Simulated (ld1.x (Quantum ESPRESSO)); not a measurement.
# Sc: PAW pseudisation with PBE, scalar-relativistic reference atom.

| Quantity | Value |
| --- | --- |
| Element | Sc (Z = 21) |
| Generator | ld1.x (Quantum ESPRESSO) 7.5 |
| Type | PAW |
| Functional | PBE |
| Relativity | scalar-relativistic |
| Frozen core | [Ne] |
| Valence charge | 11 |
| Reference configuration | 3s2 3p6 3d1 4s2 4p0 |
| Partial waves | 3s (bound): rcut 1.40, rcutus 1.60 bohr; 4s (bound): rcut 1.40, rcutus 1.60 bohr; 3p (bound): rcut 2.15, rcutus 2.35 bohr; 4p (bound, empty): rcut 2.15, rcutus 2.35 bohr; 3d (bound): rcut 1.05, rcutus 1.35 bohr; 3d channel at 0.15 Ry: rcut 1.05, rcutus 1.35 bohr |
| Local potential | all-electron potential smoothed inside 1.25 bohr (lloc = -2) |
| Core correction | a·sin(br)/r model core inside 0.90 bohr |
| Augmentation charge | PSQ, inside the norm-conserving radii |

All-electron outer shells of the reference configuration (PBE, scalar-relativistic, ld1.x):

| shell | level (eV) | outermost node (bohr) | outermost maximum (bohr) |
| --- | --- | --- | --- |
| 2s | -474.33 | 0.10 | 0.28 |
| 2p | -388.26 | – | 0.23 |
| 3s | -55.04 | 0.42 | 0.92 |
| 3p | -33.63 | 0.39 | 0.97 |
| 4s | -4.18 | 1.33 | 3.14 |
| 3d | -3.23 | – | 1.10 |
| 4p | -1.47 | 1.49 | 4.03 |

Question: Is the overlap operator S = 1 + Σ q|β⟩⟨β| positive definite (Bessel basis up to 400 Ry)?

Answer: No: its lowest eigenvalue is -5.561, in the p channel, so the generalised eigenproblem breaks down once the basis is large enough.

Its largest configuration-test error is -2.7 meV (3s2 3p6 3d1 4s0 4p0). Test run stopped at test 3 of 7 (negative rho).

The ghost test of this file was not conclusive. Its overlap operator is not positive definite in a basis up to 400 Ry (lowest eigenvalue s -0.09, p -5.56), so the file is unfit for use: the generalised eigenproblem breaks down once the basis is large enough, and its test numbers describe a broken file.

The calculation behind this took 1.8 s of wall time on one thread (processor not recorded).
